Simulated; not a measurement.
Bk4+, configuration [Rn] 5f7.

Method: scalar-relativistic Kohn-Sham, SCAN, spin-unpolarised, spherical densities, finite nucleus; meta-GGA in the generalised Kohn-Sham scheme; Fermi nuclear charge, rms radius 5.82 fm (estimated from 0.836 A^(1/3) + 0.57 fm); computed with a radial shooting solver on a logarithmic mesh with Libxc functionals.

Energy parts (eV):
| part | energy |
|---|---|
| total | -872120.29 |
| kinetic | 1048940.85 |
| electron-nucleus | -2224780.01 |
| Hartree | 317860.60 |
| exchange-correlation | -14141.72 |

Orbitals (lengths in bohr, moments of r in powers of bohr):
orbital  occ.  eigenvalue (eV)      <r^2>
1s          2        -132242.8  0.0002247
2s          2        -25317.99   0.003330
2p          6        -20632.82   0.003068
3s          2        -6552.297    0.02133
3p          6        -5263.264    0.02339
3d         10        -4230.016    0.01960
4s          2        -1763.587    0.09728
4p          6        -1342.078     0.1151
4d         10        -946.9311     0.1249
4f         14        -541.1797     0.1203
5s          2        -436.4316     0.4040
5p          6        -302.9491     0.5152
5d         10        -169.3526     0.6974
5f          7         -47.4977      1.471
6s          2         -97.5798      1.888
6p          6         -64.8076      2.780

The highest occupied level is 5f at -47.498 eV. The density falls to 0.001 e/bohr^3 at r = 3.24 bohr.

The run behind this needed 0.2 s of wall time on one thread (processor not recorded).
